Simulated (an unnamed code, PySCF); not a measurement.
CH$_{6}$GeO$_{4}$, singlet, at a GFN2-xTB geometry, with bond 12-6 at 2.4 times its length. Base run: CASSCF(4,3)/STO-3G (PySCF).

PySCF was given this input:
```python
from pyscf import gto, scf, mcscf
import numpy

mol = gto.Mole()
mol.atom = '''
    C     2.452175   -0.496669   -0.076432
    O     1.391787    0.425237    0.113310
    Ge   -0.307536    0.065340    0.009459
    O    -0.962700   -0.808550    1.346357
    O    -1.086603    1.598854   -0.030179
    O    -0.590306   -0.896630   -1.392408
    H     2.350290   -1.028816   -1.022366
    H     2.492372   -1.222254    0.737613
    H     3.369906    0.092180   -0.085007
    H    -1.080828   -0.303845    2.149221
    H    -0.663791    2.266196   -0.567646
    H    -2.431024   -2.262174   -1.296759
'''
mol.basis = 'sto-3g'
mol.charge = 0
mol.spin = 0
mol.verbose = 3
mol.build()

mf = scf.RHF(mol)
mf.kernel()
mc = mcscf.CASSCF(mf, 3, 4)
mc.fix_spin_(ss=0.0)
mc.kernel()
occ = numpy.linalg.eigvalsh(mc.fcisolver.make_rdm1(mc.ci, mc.ncas, mc.nelecas))[::-1]
ss = mc.fcisolver.spin_square(mc.ci, mc.ncas, mc.nelecas)[0]
print('natural occupations', occ.round(4), ' <S^2>', round(ss, 4))
```

Programs used: unnamed code, PySCF; a row that names a program was run with it.

Variants of this job, named by their change:

```tsv
change	ΔE vs base (mEh)	natural occupations	<S^2> of the state	outcome
base	0.000	2.00 1.25 0.75	0.00	converged
code = unnamed; correction = SC-NEVPT2, all electrons	[?]	-	-	converged
solver = newton	0.111	2.00 1.25 0.75	0.00	converged
active space = 2 electrons, 2 orbitals	0.112	1.25 0.75	0.00	converged
orbitals = fixed (CASCI); correction = SC-NEVPT2	[?]	[?]	0.00	converged
fix_spin_ = off	-	-	-	not converged
active space = 8 electrons, 6 orbitals	[?]	[?]	0.00	converged
active space = 2 electrons, 3 orbitals	0.111	1.25 0.75 0.00	0.00	converged
code = unnamed	0.021	-	-	converged
active space = 10 electrons, 9 orbitals	-48.573	1.99 1.99 1.98 1.97 1.27 0.73 0.04 0.02 0.02	0.00	converged
conv_tol = 1e-5	0.015	2.00 1.25 0.75	0.00	converged
```

Q: What belongs in the gaps?

A: 
- code = unnamed; correction = SC-NEVPT2, all electrons, ΔE vs base (mEh): -200.0
- orbitals = fixed (CASCI); correction = SC-NEVPT2, ΔE vs base (mEh): -201.4
- orbitals = fixed (CASCI); correction = SC-NEVPT2, natural occupations: 2.00 1.28 0.72
- active space = 8 electrons, 6 orbitals, ΔE vs base (mEh): -14.105
- active space = 8 electrons, 6 orbitals, natural occupations: 2.00 2.00 1.98 1.26 0.75 0.02

Active orbitals are taken around the Fermi level unless the row says otherwise; CASSCF can end in different local minima, and two programs can end on different orbitals. State-averaged rows give the lowest state.
